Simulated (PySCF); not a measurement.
All of these have the formula C2H7NOSi. Level of theory: PySCF, TDDFT CAM-B3LYP/def2-SVPD, vertical, gas phase, core orbitals frozen in the response. Geometries: PBE0-D3(BJ)/def2-SVP; one conformer of each isolated species. Triplets are in the Tamm–Dancoff approximation.

A. `C=N[SiH2]OC`
B. `CO/C=N\[SiH3]`
C. `C=CO[SiH2]N`
D. `C/C=N/[SiH2]O`

Lowest singlet levels (six at most, fewer where fewer were computed) with oscillator strengths:

1. 306 nm (f 0.000); 183 nm (f 0.010); 181 nm (f 0.005); 172 nm (f 0.010); 166 nm (f 0.127); 158 nm (f 0.095); T1 3.45 eV
2. 282 nm (f 0.001); 181 nm (f 0.034); 177 nm (f 0.003); 170 nm (f 0.061); 160 nm (f 0.227); 158 nm (f 0.168); T1 3.84 eV
3. 193 nm (f 0.076); 183 nm (f 0.066); 180 nm (f 0.039); 174 nm (f 0.132); 165 nm (f 0.026); 159 nm (f 0.004); T1 4.27 eV
4. 247 nm (f 0.003); 185 nm (f 0.001); 173 nm (f 0.209); 168 nm (f 0.153); 165 nm (f 0.001); 164 nm (f 0.000); T1 4.58 eV

Question: Match each spectrum to its molecule.

Answer: 1 = A, 2 = D, 3 = C, 4 = B.
- A: S1 at 4.06 eV, HOMO→LUMO (96%); Löwdin shares by element: HOMO nitrogen 55%, carbon 16% or more, silicon 9%, hydrogen 6% or more; LUMO carbon 41% or more, nitrogen 32%, hydrogen 14% or more; HOMO -8.62 and LUMO 0.11 eV.
- B: S1 at 5.01 eV, HOMO→LUMO (96%); Löwdin shares by element: HOMO nitrogen 55%, silicon 12%, carbon 10% or more, hydrogen 8% or more; LUMO carbon 35% or more, nitrogen 26%, oxygen 14%, silicon 10% (atoms not listed hold the other 15%); HOMO -8.61 and LUMO 0.94 eV; point group Cs, 1 of its 6 listed states under f = 0.0005.
- C: S1 at 6.43 eV, HOMO→LUMO (89%); Löwdin shares by element: HOMO carbon 64%, oxygen 23%; LUMO hydrogen 25% or more, silicon 24%, nitrogen 12% (atoms not listed hold the other 38%); HOMO -8.21 and LUMO 1.00 eV.
- D: S1 at 4.40 eV, HOMO→LUMO (92%); Löwdin shares by element: HOMO nitrogen 57%, carbon 20%, silicon 9%; LUMO carbon 41%, nitrogen 27%, silicon 10% (atoms not listed hold the other 22%); HOMO -8.59 and LUMO 0.38 eV.

Cost: 4 timed runs behind this (TDDFT CAM-B3LYP/def2-SVPD; inputs of 12 atoms) took 33 s to 2.3 min of wall time each, on one thread (processor not recorded).
